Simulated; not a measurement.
A made-up structure of CH3B2Cl, singlet:

Cl1  (-2.081, -0.824, -1.410)
C2  (-0.595, -0.163, -0.358)
B3  (-0.147, 1.063, 0.597)
B4  (1.060, -0.176, 0.348)
H5  (0.256, -1.124, -0.587)
H6  (-0.623, 2.191, 1.091)
H7  (2.130, -0.966, 0.319)
(Å)

It is relaxed with PBE-D4/def2-SVP and then PBE0-D4/def2-TZVP. Atoms count as bonded within 1.22 times the sum of their covalent radii (H–H: 0.88 Å). The end point is not checked to be a true minimum.

Question: Does its bonding change? (Judge from chemistry; the calculation decides.)

Answer: Computed: Yes. Formed: C2–H5, B4–H5; broken: none.

Where it ends: The first stage lowers the energy by 1.42 eV in 10 steps. It ends as CH₃B₂Cl ([Cl][C]12[H][BH]1[BH]2):
```xyz
7
angstrom
Cl -1.8578 -0.7363 -1.2588
C -0.5308 -0.1461 -0.3198
B -0.1320 0.9493 0.5324
B 0.9463 -0.1568 0.3110
H 0.2293 -1.0035 -0.5241
H -0.5566 1.9560 0.9742
H 1.9016 -0.8626 0.2851
```

Labels in which every atom is bracketed show which atoms are joined, not bond orders.

For scale, one of the runs: PBE0-D4/def2-TZVP relaxation, 148 basis functions, launched by `dft run in.yaml --threads 2 --pin off --events-out ev --progress --plain --max-ram 4352MiB`. The run took about 19 s on 2 CPU threads of an Arm Neoverse V2 (shared host).
